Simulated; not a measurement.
Reactions of CH₄AlBrO₂ (`C[O][Al]([OH])[Br]`).

Gas-phase electronic energies from the program, PBE0-D4/def2-TZVP geometries. CBS: MP2 limit from def2 TZ/QZ plus the TZ coupled-cluster correction, frozen cores. This one scheme is used for every species. DFT in def2-TZVPP. Elements past krypton have def2 core potentials. For Br, I, In, Sn, Zr outer-core shells are correlated without core-valence functions, which leaves a few kJ/mol of doubt a bond. Scalar relativity is left out up to krypton. Each species was taken in one conformer, which may not be the lowest.

```tsv
reaction	CCSD(T)/CBS(def2) (kJ/mol)
`C[O][Al]([OH])[Br]` + `[CH3][Zr]([OH])([I])[I]` → `[OH][Al]([OH])[Br]` + `C[O][Zr]([CH3])([I])[I]`	-22
`C[O][Al]([OH])[Br]` + `N[SiH]([SiH3])Br` → `[OH][Al]([Br])[Br]` + `CO[SiH](N)[SiH3]`	-21
`C[O][Al]([OH])[Br]` + SiH₄ → `C[O][Al]([OH])[SiH3]` + HBr	154
`C[O][Al]([OH])[Br]` + `C=C(F)[SiH3]` → `C[O][Al]([OH])[SiH3]` + `C=C(F)Br`	208
`C[O][Al]([OH])[Br]` + `[NH2][SnH2][F]` → `[OH][Al]([F])[Br]` + `C[O][SnH2][NH2]`	?
`C[O][Al]([OH])[Br]` + `F[SiH3]` → `C[O][AlH][Br]` + `O[SiH2]F`	?
`C[O][Al]([OH])[Br]` + `[OH][AlH][CH2]F` → `C[O][Al]([OH])[OH]` + `F[CH2][AlH][Br]`	?
`C[O][Al]([OH])[Br]` + `[OH][InH][Br]` → `C[O][InH][Br]` + `[OH][Al]([OH])[Br]`	-7
`C[O][Al]([OH])[Br]` + `O[SiH2]N[SiH3]` → `CN([SiH3])[SiH2]O` + `[OH][Al]([OH])[Br]`	-18
```

(1) Fill in the missing values. (An estimate is asked.)

Largest T1 diagnostic: 0.014, for `C[O][Zr]([CH3])([I])[I]`.

Results:

(1) The calculation gave: `C[O][Al]([OH])[Br]` + `[NH2][SnH2][F]` → `[OH][Al]([F])[Br]` + `C[O][SnH2][NH2]`: -4.9 kJ/mol; `C[O][Al]([OH])[Br]` + `F[SiH3]` → `C[O][AlH][Br]` + `O[SiH2]F`: +16.4 kJ/mol; `C[O][Al]([OH])[Br]` + `[OH][AlH][CH2]F` → `C[O][Al]([OH])[OH]` + `F[CH2][AlH][Br]`: +3.5 kJ/mol.

Wall times of runs on species here (2 to 14 atoms): PBE0-D4/def2-TZVPP single point (25 runs), 0.45 to 13 s each on 2 to 4 threads, plus one NVIDIA H100 GPU for 4 of the runs; PBE0-D4/def2-TZVP vibrational analysis (19 runs), 3.5 s to 2.2 min each on 2 to 4 threads, plus one NVIDIA H100 GPU for one of the runs. They ran on various AMD EPYC, Arm Neoverse and Intel Xeon processors (where recorded). Some hosts and some GPUs were shared, and the program was a development build.
